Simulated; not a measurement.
The numbers below are computed, except where a source is named.
Task: Isoelectronic series with 15 electrons, all held in the configuration [Ne] 3s2 3p3, which need not be the ground one along the series. Level of theory: scalar-relativistic Kohn-Sham, PBEsol, spin-polarised, spherical densities, point nucleus; open shells are filled with parallel spins first (spin-orbit coupling, left out, can overturn this in heavy ions) (a radial shooting solver on a logarithmic mesh with Libxc functionals). Total energies (hartree) and mean radii <r> (bohr) (* marks an orbital that is empty in some or all of the ions):

ion     E (hartree)  3p down*   3p up  3s down    3s up  2p down
P        -341.38110     2.467   2.326    1.907    1.893   0.4856
Mn10+   -1118.30406    0.7619  0.7570   0.7570   0.7531   0.2454
Zn15+   -1683.58524    0.5785  0.5759   0.5854   0.5830   0.1964
Br20+   -2369.31950    0.4667  0.4651   0.4769   0.4752   0.1634
Zr25+   -3178.14632    0.3910  0.3899   0.4017   0.4005   0.1398
Rh30+   -4113.27983    0.3362  0.3354   0.3463   0.3455   0.1219
Sn35+   -5178.57000    0.2946  0.2940   0.3037   0.3031   0.1079
Cs40+    -6378.5888    0.2619  0.2614   0.2698   0.2693  0.09671
Nd45+    -7718.7447    0.2354  0.2351   0.2422   0.2418  0.08746
Tb50+    -9205.4331    0.2136  0.2133   0.2191   0.2188  0.07971
Yb55+   -10846.2361    0.1952  0.1949   0.1995   0.1992  0.07311
Re60+   -12650.1904    0.1795  0.1793   0.1825   0.1823  0.06741
Hg65+   -14628.1540    0.1659  0.1658   0.1677   0.1676  0.06244
At70+   -16793.3189    0.1541  0.1539   0.1546   0.1545  0.05805
Th75+   -19161.9484    0.1436  0.1435   0.1428   0.1427  0.05416
Am80+   -21754.4720    0.1343  0.1342   0.1322   0.1321  0.05067
Fm85+   -24597.1790    0.1259  0.1258   0.1224   0.1224  0.04752
Db90+   -27724.9717    0.1184  0.1183   0.1134   0.1134  0.04466
Ds95+   -31186.1313    0.1115  0.1115   0.1050   0.1049  0.04205
Mc100+  -35051.2751    0.1053  0.1052  0.09690  0.09691  0.03966

Estimate the row of Ca5+.

Result: E (hartree) -671.38414; 3p down* 1.127; 3p up 1.114; 3s down 1.075; 3s up 1.067; 2p down 0.3264.

Run times: 21 timed runs behind this took 0.1 to 0.14 s of wall time each (median 0.13 s), on one thread (processor not recorded).
